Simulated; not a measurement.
Te3+, configuration [Kr] 4d10 5s2 5p1.

All-electron calculation, Dirac Kohn-Sham, PBE, spin-unpolarised, spherical densities, finite nucleus; open shells fill j = l - 1/2 first; Fermi nuclear charge, rms radius 4.7423 fm. Program: a radial shooting solver on a logarithmic mesh with Libxc functionals.

Energy parts (eV):
total: -184890.926
kinetic: 195526.898
electron-nucleus: -447641.719
Hartree: 71990.374
exchange-correlation: -4766.479

Orbitals (lengths in bohr, moments of r in powers of bohr; r(90%) holds 90 % of the orbital's charge):
orbital,occ.,eigenvalue (eV),r(90%)
1s1/2,2,-31635.78,0.0500
2s1/2,2,-4876.079,0.185
2p1/2,2,-4570.604,0.165
2p3/2,4,-4296.109,0.173
3s1/2,2,-995.1529,0.473
3p1/2,2,-869.5262,0.470
3p3/2,4,-818.3614,0.486
3d3/2,4,-596.7490,0.464
3d5/2,6,-586.0499,0.469
4s1/2,2,-194.9190,1.10
4p1/2,2,-151.7250,1.17
4p3/2,4,-141.9987,1.21
4d3/2,4,-73.0008,1.46
4d5/2,6,-71.5197,1.48
5s1/2,2,-42.5558,2.76
5p1/2,1,-32.3410,3.17
5p3/2,0,-31.1223,3.26
5d3/2,0,-17.8408,4.52
5d5/2,0,-17.7073,4.55
6s1/2,0,-16.5837,5.71
4f5/2,0,-11.7039,5.11
4f7/2,0,-11.6886,5.12

The highest occupied level is 5p1/2 at -32.341 eV. The electron density at the nucleus is 2.28e+05 e/bohr^3. Summed over all electrons, <r^2> = 32.59 bohr^2, which gives a Langevin (diamagnetic) susceptibility term of -25.8 x 10^-6 cm^3/mol. For comparison, the ionisation energy in NIST's Atomic Spectra Database is 37.416 eV (measured). In exact Kohn-Sham theory the highest level is minus the ionisation energy, but local and semilocal functionals leave it too shallow, through self-interaction and a potential that decays too fast; potentials with the right tail come closer. The density falls to 0.001 e/bohr^3 at r = 3.59 bohr.

Beside tabulated values, note that spin-unpolarised runs miss the spin-polarisation part of the exchange energy of open shells.

Run time: the calculation behind this took 0.18 s of wall time on one thread (processor not recorded).
